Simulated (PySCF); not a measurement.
Predicted microwave data (PBE0-D3(BJ)/def2-SVP geometry optimisation, gas phase in PySCF 2.14.0) for one isomer of C10H14:

- Rotational constants: A = 2595, B = 973.8, C = 896.5 MHz
- Dipole components: |μa| = 0.40 D, |μb| = 0.15 D, |μc| = 0.05 D
- Inertial defect: -150.04 u·Å²
- κ: -0.91

Question: Which structure is it? (One computed conformer of each.)
A. `[CH2:1]=[CH:2][C:3]1=[CH:4][C@H:5]2[CH2:6][CH2:7][C@@H:8]1[CH2:9][CH2:10]2` with C1–C2–C3–C4 -179°
B. `[CH:1]#[C:2]/[C:3]([CH3:4])=[CH:5]\[C:6](=[CH2:7])[CH2:8][CH2:9][CH3:10]` with C3–C5–C6–C7 175°, C5–C6–C8–C9 -75°, C6–C8–C9–C10 177°
C. `CC(C)(C)C1=C[C@@H]2C=C[C@H]12`
D. `[CH2:1]=[CH:2][CH2:3][C@@:4]1([CH:5]=[CH2:6])[CH2:7][C@H:8]2[CH2:9][C@@H:10]12` with C1–C2–C3–C4 -121°, C2–C3–C4–C5 66°, C3–C4–C5–C6 -132°
E. `[CH3:1][C:2]#[C:3][C:4]1=[C:5]([CH3:6])[CH2:7][CH2:8][CH2:9][CH2:10]1` with C4–C5–C7–C8 -15°, C5–C7–C8–C9 45°, C7–C8–C9–C10 -61°, C8–C9–C10–C4 46°

Answer: C. It is CC(C)(C)C1=C[C@@H]2C=C[C@H]12, a near-prolate asymmetric top, point group C1. The candidates at the same level (rigid rotor, commonest isotopes):

| SMILES | A (MHz) | B (MHz) | C (MHz) | μa (D) | μb (D) | μc (D) | Δ (u·Å²) | point group | rotor |
| --- | --- | --- | --- | --- | --- | --- | --- | --- | --- |
| CC(C)(C)C1=C[C@@H]2C=C[C@H]12 | 2595 | 973.8 | 896.5 | 0.40 | 0.15 | 0.05 | -150.04 | C1 | near-prolate asymmetric top |
| C=CC[C@@]1(C=C)C[C@H]2C[C@H]21 | 1934 | 1085 | 865.3 | 0.57 | 0.09 | 0.05 | -143.09 | C1 | asymmetric top |
| C#C/C(C)=C\C(=C)CCC | 1498 | 1067 | 674.6 | 0.25 | 0.06 | 0.15 | -61.79 | C1 | asymmetric top |
| C=CC1=C[C@H]2CC[C@@H]1CC2 | 2406 | 1074 | 1050 | 0.56 | 0.07 | 0.00 | -199.14 | Cs | near-prolate asymmetric top |
| CC#CC1=C(C)CCCC1 | 2436 | 772.6 | 606.1 | 0.03 | 0.15 | 0.00 | -27.73 | C1 | asymmetric top |

`C=CC[C@@]1(C=C)C[C@H]2C[C@H]21` has A 25 % too low; `C=CC1=C[C@H]2CC[C@@H]1CC2` has C 17 % too high; `CC#CC1=C(C)CCCC1` has C 32 % too low; `C#C/C(C)=C\C(=C)CCC` has A 42 % too low. No structure here is proved a minimum.

Run times: 5 timed runs behind this (PBE0-D3(BJ)/def2-SVP geometry optimisation; inputs of 24 atoms) took 2.7 to 5.6 min of wall time each (median 3.2 min), on one thread of Arm Neoverse V2 or Intel Xeon Platinum 8488C (where recorded). Some hosts were shared with other jobs.
